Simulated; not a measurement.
An input meant for Ge2C2²⁺ (charge 2, singlet).

```yaml
crystal:
  periodic: [false, false, false]
  atoms:
    - {symbol: Ge, position_ang: [1.560463, 1.421267, 1.369886]}
    - {symbol: Ge, position_ang: [-0.091445, -0.357879, -0.290842]}
    - {symbol: C, position_ang: [-0.391445, -0.357879, -0.340842]}
    - {symbol: C, position_ang: [0.386935, 0.354769, 0.349168]}
basis:
  gaussian: {orbitals: ANO-RCC-VTZP}
total_charge: 2
magnetization: {spin_polarized: true, initial_magnetization: 0}
hamiltonian: {xc: {name: wB97X}}
scf: {omitted_lower_state_checks: [starts]}
```

```sh
$ dft run in.yaml --threads 4 --pin off --events-out ev --progress --plain --max-ram 3916MiB
```

Output, abridged:

```
Functional definition: wB97X
953 factors; integrals over basis functions are off by at most 5.7e-4 eV
238 factors; integrals over basis functions are off by at most 1.0e-5 eV
mean field evaluation 1: about -114631.6128 eV, gradient 1.5e2 eV
mean field evaluation 2: about -114559.1576 eV, gradient 1.8e2 eV
mean field evaluation 4: about -114670.9685 eV, gradient 1.4e1 eV
mean field evaluation 8: about -114671.3324 eV, gradient 1.2e-1 eV
mean field evaluation 16: about -114671.5959 eV, gradient 4.5e-4 eV
a density is far from that of the atoms, so the factors are made again for it
1234 factors; integrals over basis functions are off by at most 3.9e-4 eV
246 factors; integrals over basis functions are off by at most 8.6e-6 eV
mean field -114671.59603831 eV, -4214.1034272083 hartree, gradient 2.5e-5 eV, S^2 0.000000; 0 other end points of the search recorded, 0 dependent functions left out
reference -114671.59595303 eV, -4214.1034240744 hartree; 37, 37 occupied and 109, 109 virtual orbitals, 1234 factors
Total energy: -114671.59595303 eV, -4214.1034240744 hartree
Relativity: scalar
Checks for a lower state left out: starts
```

In this input one atom was put on top of another. The run converged. The result belongs to that input, not to the species as meant.

DK, ANO-RCC and x2c sets are all-electron and run with scalar relativity unless a key says otherwise.

The calculation behind this (4 atoms in its input) needed 33 s (wall time) on 4 threads of Arm Neoverse V1. The host was shared, so the time is rough. The program was a development build.
